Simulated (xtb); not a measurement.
xtb input:

```bash
xtb mol.xyz --gfn 1 --opt tight --chrg 1 --uhf 0
```
mol.xyz:
```
6

Al     0.00014859    -0.10214327     0.06835206
C     -0.00216366     1.48733853    -0.99529469
H     -0.73084970     2.18583221    -0.57908772
H     -0.27443525     1.22291216    -2.01903874
H      0.99752483     1.92570497    -0.97157135
F      0.00209004    -1.43673534     0.96143213
```

Question: Predict the final energy.

Answer: -9.71117 Eh (GFN1-xTB).

It need not be the lowest isomer of its formula.
